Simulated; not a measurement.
Results of a calculation; reference values are marked as such.
Fractional charge and spin in the 7s shell of bohrium: the spin-up occupation runs from 0 to 1 and the spin-down occupation from 0 to 1; the fullest corner is Bh, [Rn] 5f14 6d(up 2.5, down 2.5) 7s(up 1, down 1). Code: a radial shooting solver on a logarithmic mesh with Libxc functionals. Model: scalar-relativistic Kohn-Sham, SCAN, spin-polarised, spherical densities, finite nucleus; meta-GGA in the generalised Kohn-Sham scheme; Fermi nuclear charge, rms radius of each element as measured or else 0.836 A^(1/3) + 0.57 fm. Energy (eV) minus the two flat planes that join the four corners (they meet along the diagonal where the two added fractions sum to one electron); zero is where a piecewise linear energy would lie.

\begin{tabular}{lrrrrr}
down \ up & 0 & 0.25 & 0.5 & 0.75 & 1 \\ \hline
0 & 0.000 & -0.630 & -0.846 & -0.648 & 0.000 \\
0.25 & -0.630 & -0.739 & -0.441 & 0.257 & -0.560 \\
0.5 & -0.846 & -0.441 & 0.359 & -0.403 & -0.744 \\
0.75 & -0.648 & 0.257 & -0.403 & -0.685 & -0.565 \\
1 & 0.000 & -0.560 & -0.744 & -0.565 & 0.000 \\
\end{tabular}

Corners above the fullest one (they belong to Bh+ and the next ion): (up 1, down 0) 10.855 eV, (up 0, down 1) 10.855 eV, (up 0, down 0) 29.514 eV. With half an added electron in each spin the energy lies 0.359 eV from the planes, and with half an added electron in spin up alone -0.846 eV. The planes are only a guide here: the flat-plane condition holds for ground states with one frontier orbital, while this shell lies below other occupied shells, so the corners above the fullest one are inner-hole states and not the ground states of those ions.

Timing: 15 timed runs behind this took 0.35 to 0.36 s of wall time each (median 0.35 s), on one thread (processor not recorded).
